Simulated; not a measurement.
The structure below was handed to an optimiser as a first guess. Al(OEt)2, ligands placed rigidly round Al1: bent 90.

```xyz
17

Al    -0.3513    -0.4953    -2.2989
O      0.8231    -0.4953    -1.1246
C      1.8461    -0.4471    -0.1669
C      2.5913     0.8784    -0.2315
H      1.3999    -0.5784     0.8247
H      2.5375    -1.2761    -0.3534
H      1.9142     1.6989    -0.0048
H      3.4105     0.8834     0.4847
H      2.9913     1.0272    -1.2323
O     -1.5250    -0.4953    -1.1252
C     -2.4523    -0.4947    -0.0712
C     -1.8853     0.2013     1.1595
H     -3.3625     0.0171    -0.4064
H     -2.7063    -1.5338     0.1716
H     -1.6881     1.2471     0.9414
H     -2.5914     0.1376     1.9817
H     -0.9518    -0.2750     1.4515
```
Charge 0, spin multiplicity 2.

**Question.** What does the optimisation end at, by PBE0/def2-SVP, unrestricted?

**Answer.** After 47 energy evaluations the energy has fallen by 0.95 eV and the intended bonds are there, in a shape that is bent, 126°. The end point (C1): minimum.

Final geometry:
```xyz
17

Al    -0.3463    -0.8794    -2.0073
O      1.1878    -0.7730    -1.2924
C      1.9560    -0.4247    -0.1861
C      2.4272     1.0149    -0.2588
H      1.3926    -0.5807     0.7549
H      2.8341    -1.0954    -0.1375
H      1.5707     1.7081    -0.2595
H      3.0684     1.2647     0.6011
H      3.0026     1.1854    -1.1815
O     -1.8229    -0.5901    -1.2321
C     -2.5685    -0.2792    -0.1027
C     -1.7232    -0.0645     1.1381
H     -3.1672     0.6301    -0.3021
H     -3.2988    -1.0894     0.0848
H     -1.0133     0.7654     0.9924
H     -2.3543     0.1783     2.0075
H     -1.1450    -0.9705     1.3813
```

Another start of this set ends 0.079 eV lower at this level (bent, 117°; that end against this one: sorted bond angles differing by up to 11°; C–O–Al–O torsions 176° against 3/7°; C2). At the end point <S²> = 0.75. Bonds are judged by distance (1.2 times the sum of covalent radii, 1.32 for bridging hydrogen, 1.5 where pieces are held stiffly; atoms across a flat four-ring of two O, N, S or halogen bridges, and doubly bridged s-block atoms, are not joined).
